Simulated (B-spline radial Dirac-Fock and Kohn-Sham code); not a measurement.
The computed values come from an atomic code on a B-spline grid: relaxed Dirac-Fock hole states (ΔSCF) with Breit and QED corrections and a finite nucleus. No correlation.

**Question.** Identify the element and charge state from the binding energies below (tabulated ground configuration; the least bound level is included).

```
level  binding energy (eV)
   1s              34671.6
   2s               7597.2
2p1/2               7305.5
2p3/2               7022.3
```

**Answer.** Te⁴²⁺: Z = 52 with 10 electrons, [He] 2s2 2p6. The hydrogen-like estimate √(E/Ry) = 50.5 for the K level lies 1.5 below Z (screening lowers it, relativity raises it); the outermost level, at 7022.3 eV, fixes the charge.

**Question.** Identify the element and charge state from the binding energies below (tabulated ground configuration; the least bound level is included).

| level | binding energy (eV) |
| --- | --- |
| 1s | 116543.3 |
| 2p1/2 | 24184.0 |
| 2p3/2 | 20579.8 |
| 3p1/2 | 8649.3 |
| 3p3/2 | 7772.3 |
| 3d5/2 | 7078.7 |
| 4s | 4453.6 |

**Answer.** Pa⁶²⁺: Z = 91 with 29 electrons, [Ar] 3d10 4s1. The hydrogen-like estimate √(E/Ry) = 92.6 for the K level lies 1.6 above Z (screening lowers it, relativity raises it); the outermost level, at 4453.6 eV, fixes the charge.
